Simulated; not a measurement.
Reactions of CCl3NOSi (`O=C=N[Si](Cl)(Cl)Cl`).

Program: an electronic-structure code. Geometries: PBE0-D4/def2-TZVP. ΔE: electronic, gas phase. CCSD(T)/CBS adds triple-zeta CCSD(T) − MP2 to the extrapolated MP2 energy (def2 sets, frozen cores). This one scheme is used for every species. Double bonds are as drawn, so ΔE can hold a change between cis and trans. Functionals use def2-TZVPP. def2 core potentials past Kr. For Se, Sn outer-core shells are correlated without core-valence functions, which leaves a few kJ/mol of doubt a bond. Scalar relativity is left out up to krypton. Each species was taken in one conformer, which may not be the lowest.

```json
{"reaction": "`O=C=N[Si](Cl)(Cl)Cl` + `F[CH2][AlH2]` → `O=C=N[Si](F)(Cl)Cl` + `[AlH2][CH2]Cl`", "r2SCAN-D4 (eV)": "-0.95", "CCSD(T)/CBS(def2) (eV)": "-1.02"}
{"reaction": "`O=C=N[Si](Cl)(Cl)Cl` + `[SiH3]/C=C\\[SiH2]Cl` → `Cl[SiH2]/C=C\\[Si](Cl)(Cl)Cl` + `O=C=N[SiH3]`", "r2SCAN-D4 (eV)": "-0.03", "CCSD(T)/CBS(def2) (eV)": "-0.05"}
{"reaction": "`O=C=N[Si](Cl)(Cl)Cl` + `[Cl][SnH2][SeH]` → `Cl[Si](Cl)(Cl)[SeH]` + `O=C=[N][SnH2][Cl]`", "r2SCAN-D4 (eV)": "0.72", "CCSD(T)/CBS(def2) (eV)": "0.67"}
{"reaction": "`O=C=N[Si](Cl)(Cl)Cl` + `CC(C)N` → `CC(C)N[Si](Cl)(Cl)Cl` + `N=C=O`", "r2SCAN-D4 (eV)": "0.15", "CCSD(T)/CBS(def2) (eV)": "0.15"}
{"reaction": "`O=C=N[Si](Cl)(Cl)Cl` + `S[SiH2]Cl` → `Cl[SiH2]S[Si](Cl)(Cl)Cl` + `N=C=O`", "r2SCAN-D4 (eV)": "0.29", "CCSD(T)/CBS(def2) (eV)": "0.30"}
{"reaction": "`O=C=N[Si](Cl)(Cl)Cl` + `N#[C][AlH][Cl]` → `N#C[Si](Cl)(Cl)Cl` + `O=C=[N][AlH][Cl]`", "r2SCAN-D4 (eV)": "-0.14", "CCSD(T)/CBS(def2) (eV)": "-0.11"}
{"reaction": "`O=C=N[Si](Cl)(Cl)Cl` + `BN[SiH2]Cl` → `Cl[SiH2]N[Si](Cl)(Cl)Cl` + `BN=C=O`", "r2SCAN-D4 (eV)": "0.41", "CCSD(T)/CBS(def2) (eV)": "0.43"}
```

Largest T1 diagnostic: 0.018, for `N=C=O`.

Wall-clock times of runs on species here (4 to 16 atoms): PBE0-D4/def2-TZVPP single point (21 runs), 1 to 5.5 s each on 2 to 4 threads, plus one NVIDIA H100 GPU for 4 of the runs; PBE0-D4/def2-TZVP vibrational analysis (17 runs), 16 s to 2.6 min each on 2 to 4 threads, plus one NVIDIA H100 GPU for one of the runs. They ran on various AMD EPYC, Arm Neoverse and Intel Xeon processors (where recorded). Some hosts and some GPUs were shared, so the times are rough. The program was a development build.
